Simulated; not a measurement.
All-electron atom: Tl52+ in [Ar] 3d10 4s1.

Calculated with a radial shooting solver on a logarithmic mesh with Libxc functionals: Dirac Kohn-Sham, LDA (Slater exchange, Perdew-Wang correlation), spin-unpolarised, spherical densities, finite nucleus; Fermi nuclear charge, rms radius 5.4759 fm.

Energy parts (hartree):
part                       energy
total                 -18200.1832
kinetic                21326.7329
electron-nucleus      -42457.5240
Hartree                 3190.0486
exchange-correlation    -259.4407

Orbitals (lengths in bohr, moments of r in powers of bohr; r(90%) holds 90 % of the orbital's charge):
orbital,occ.,eigenvalue (hartree),r(90%),<r>
1s1/2,2,-3244.708,0.0299,0.01633
2s1/2,2,-663.4904,0.107,0.06797
2p1/2,2,-642.0574,0.0932,0.05577
2p3/2,4,-565.8316,0.105,0.06450
3s1/2,2,-232.8825,0.255,0.1737
3p1/2,2,-223.4273,0.246,0.1638
3p3/2,4,-205.6695,0.266,0.1786
3d3/2,4,-190.4126,0.239,0.1546
3d5/2,6,-186.5467,0.244,0.1591
4s1/2,1,-115.5520,0.484,0.3420

The highest occupied level is 4s1/2 at -3144.3 eV. The electron density at the nucleus is 2.506e+06 e/bohr^3. For comparison, the ionisation energy in NIST's Atomic Spectra Database is 3165 eV (semi-empirical). In exact Kohn-Sham theory the highest level is minus the ionisation energy, but local and semilocal functionals leave it too shallow, through self-interaction and a potential that decays too fast; potentials with the right tail come closer. Summed over all electrons, <r^2> = 0.7388 bohr^2, which gives a Langevin (diamagnetic) susceptibility term of -0.585 x 10^-6 cm^3/mol.

Beside tabulated values, note that spin-unpolarised runs miss the spin-polarisation part of the exchange energy of open shells.

Timing: the run behind this took 0.1 s of wall time on one thread (processor not recorded).
